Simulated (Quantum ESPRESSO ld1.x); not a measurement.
All-electron atom: Sm XXXIII in [Ar] 3d9.75 4s2 5s0.25 (fractional occupations, a model configuration). All-electron calculation, scalar-relativistic Kohn-Sham, exchange-only LDA, spin-polarised, spherical densities, point nucleus; open shells are filled with parallel spins first. Program: ld1.x of Quantum ESPRESSO 7.5.

Normalised radial functions P(r) = r R(r), r in bohr:

r         3p down  3d down  4s down
0.001983   0.0161   0.0001   0.1983
0.002254   0.0201   0.0002   0.2181
0.002562   0.0250   0.0002   0.2392
0.002911   0.0311   0.0003   0.2615
0.003335   0.0393   0.0005   0.2864
0.003791   0.0488   0.0006   0.3106
0.004309   0.0607   0.0009   0.3352
0.004897   0.0753   0.0013   0.3596
0.005566   0.0933   0.0018   0.3832
0.006326   0.1154   0.0026   0.4051
0.007189   0.1423   0.0037   0.4242
0.008171   0.1750   0.0053   0.4391
0.009287   0.2145   0.0074   0.4482
0.01056    0.2618   0.0105   0.4496
0.012      0.3179   0.0148   0.4413
0.01363    0.3838   0.0207   0.4209
0.0155     0.4603   0.0290   0.3862
0.01761    0.5476   0.0404   0.3349
0.02002    0.6454   0.0560   0.2654
0.02275    0.7524   0.0772   0.1765
0.02586    0.8659   0.1057   0.0685
0.02939    0.9816   0.1436  -0.0565
0.0334     1.0930   0.1936  -0.1945
0.03796    1.1909   0.2586  -0.3381
0.04315    1.2639   0.3416  -0.4772
0.04943    1.2985   0.4532  -0.6047
0.05618    1.2744   0.5831  -0.6885
0.06386    1.1794   0.7387  -0.7194
0.07258    1.0003   0.9199  -0.6812
0.08249    0.7291   1.1239  -0.5621
0.09375    0.3665   1.3441  -0.3591
0.1066    -0.0748   1.5696  -0.0819
0.1211    -0.5683   1.7850   0.2437
0.1376    -1.0738   1.9712   0.5753
0.1564    -1.5408   2.1070   0.8572
0.1778    -1.9159   2.1722   1.0280
0.2021    -2.1522   2.1514   1.0336
0.2297    -2.2203   2.0384   0.8422
0.261     -2.1165   1.8382   0.4577
0.2967    -1.8656   1.5689  -0.0721
0.3372    -1.5163   1.2586  -0.6589
0.3832    -1.1302   0.9416  -1.1912
0.4356    -0.7666   0.6509  -1.5623
0.495     -0.4686   0.4114  -1.7029
0.5626    -0.2551   0.2347  -1.6044
0.6395    -0.1219   0.1192  -1.3220
0.7326    -0.0473   0.0501  -0.9292
0.8327    -0.0163   0.0190  -0.5767
0.9464    -0.0047   0.0060  -0.3074
1.076     -0.0011   0.0016  -0.1387
1.222     -0.0002   0.0003  -0.0520
1.389     0.0000   0.0001  -0.0159
1.579     0.0000   0.0000  -0.0038
1.795     0.0000   0.0000  -0.0007
2.04      0.0000   0.0000  -0.0001
2.318     0.0000   0.0000  0.0000
2.635     0.0000   0.0000  0.0000

3p down: eigenvalue -2567.1 eV, 1 radial node at r = 0.104 bohr, <r> = 0.248 bohr, 90 % of the charge inside 0.370 bohr. 3d down: eigenvalue -2230.3 eV, 0 radial nodes, <r> = 0.224 bohr, 90 % of the charge inside 0.347 bohr. 4s down: eigenvalue -1324.4 eV, 3 radial nodes at r = 0.0278, 0.110, 0.292 bohr, <r> = 0.508 bohr, 90 % of the charge inside 0.717 bohr.

Timing: the run behind this took 0.8 s of wall time on one thread of Intel Xeon at 2.6 GHz. The host was shared with other jobs, which can slow a run.
